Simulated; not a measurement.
Reactions of `[F][Ti]([F])([F])[Cl]`.

Isolated molecules relaxed with PBE0-D4/def2-TZVP; ΔE leaves out vibrations. CBS: MP2 limit from def2 TZ/QZ plus the TZ coupled-cluster correction, frozen cores. This one scheme is used for every species. Double bonds are as drawn, so ΔE can hold a change between cis and trans. DFT in def2-TZVPP. Elements past krypton have def2 core potentials. For Br, Cd, I, Se, Ti outer-core shells are correlated without core-valence functions, which leaves a few kJ/mol of doubt a bond. Scalar relativity is left out up to krypton. One conformer a species, not always the lowest. Close contacts that the SMILES don't draw, and that count in the energies: Se···B 2.25 Å in `B[SiH](F)[SeH]`.

```
                                                                                         reaction  ωB97M-V (kJ/mol)  HF/CBS(def2) (kJ/mol)
              `[F][Ti]([F])([F])[Cl]` + `CC1C[SiH2]1` → `[CH3][Ti]([F])([F])[F]` + `ClC1C[SiH2]1`               183                    187
              `[F][Ti]([F])([F])[Cl]` + `[OH][Cd][Br]` → `[F][Ti]([F])([Cl])[Br]` + `[OH][Cd][F]`               137                    155
`[F][Ti]([F])([F])[Cl]` + `[SiH3][NH][AlH][Cl]` → `[F][Ti]([F])([Cl])[Cl]` + `[F][AlH][NH][SiH3]`                 3                      3
            `[F][Ti]([F])([F])[Cl]` + `B[SiH](F)[SeH]` → `[F][Ti]([F])([F])[SeH]` + `B[SiH](F)Cl`                34                    -23
                    `[F][Ti]([F])([F])[Cl]` + `CB/C=C/Br` → `[F][Ti]([F])([F])[Br]` + `CB/C=C/Cl`                 3                      3
                        `[F][Ti]([F])([F])[Cl]` + `COC[SeH]` → `[F][Ti]([F])([Cl])[SeH]` + `COCF`                78                     72
                                     `[F][Ti]([F])([F])[Cl]` + HI → `[F][Ti]([F])([Cl])[I]` + H–F                40                     51
```

Question: Give the CCSD(T)/CBS values in the same order. (Estimate.)

Answer: The calculation gave: 182, 124, -8, 27, 3, 70, 17 kJ/mol.

Largest T1 diagnostic: 0.024, for `[F][Ti]([F])([Cl])[Cl]`.

Wall times of runs on species here (2 to 12 atoms): PBE0-D4/def2-TZVPP single point (22 runs), 0.15 to 5.5 s each; B97M-V/def2-TZVPP single point (18 runs), 0.45 to 16 s each; wB97M-V/def2-TZVPP single point (22 runs), 0.55 to 21 s each; PBE0-D4/def2-TZVP relaxation (22 runs), 0.76 to 69 s each; PBE0-D4/def2-TZVP vibrational analysis (18 runs), 1.2 s to 3.8 min each; CCSD(T)/def2-TZVPP single point (22 runs), 0.25 s to 9.5 min each. They ran on 2 to 4 threads of various AMD EPYC, Arm Neoverse and Intel Xeon processors (where recorded). Some hosts were shared, so the times are rough. The program was a development build.
